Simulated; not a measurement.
Cf III, 96 electrons, occupied as [Rn] 5f9.5 6f0.5 (fractional occupations, a model configuration). All-electron calculation, Dirac Kohn-Sham, HCTH/407, spin-unpolarised, spherical densities, finite nucleus; open shells fill j = l - 1/2 first; Fermi nuclear charge, rms radius 5.84 fm (estimated from 0.836 A^(1/3) + 0.57 fm). Program: a radial shooting solver on a logarithmic mesh with Libxc functionals.

Radial electron density D(r) = 4 pi r^2 rho(r):

```
   r/bohr * D(r) (the largest magnitude, 192, reaches the edge; | marks zero)
 0.003261 |                               *
 0.003857 |                                   *
 0.004563 |                                      *
 0.005398 |                                         *
 0.006385 |                                           *
 0.007553 |                                            *
 0.008935 |                                            *
  0.01057 |                                          *
   0.0125 |                                        *
  0.01479 |                                       *
   0.0175 |                                      *
   0.0207 |                                        *
  0.02448 |                                            *
  0.02896 |                                                 *
  0.03426 |                                                     *
  0.04053 |                                                      *
  0.04794 |                                                   *
  0.05671 |                                              *
  0.06709 |                                            *
  0.07936 |                                              *
  0.09388 |                                                   *
    0.111 |                                                     *
   0.1314 |                                                *
   0.1554 |                                       *
   0.1838 |                                  *
   0.2175 |                                    *
   0.2572 |                                       *
   0.3043 |                                    *
     0.36 |                          *
   0.4258 |                 *
   0.5037 |             *
   0.5958 |             *
   0.7048 |            *
   0.8338 |         *
   0.9863 |      *
    1.167 |    *
     1.38 |   *
    1.633 |  *
    1.931 | *
    2.285 |*
    2.703 *
    3.197 *
    3.782 *
    4.474 *
    5.292 *
     6.26 *
    7.405 *
     8.76 *
    10.36 *
    12.26 *
     14.5 *
```

D(r) has 4 maxima, at r = 0.00780, 0.0383, 0.108, 0.263 bohr, and minima at 0.0165, 0.0676, 0.190 bohr, inside which lie 2.12, 10.85, 30.34 electrons.

Run time: the run behind this took 0.18 s on one thread (processor not recorded).
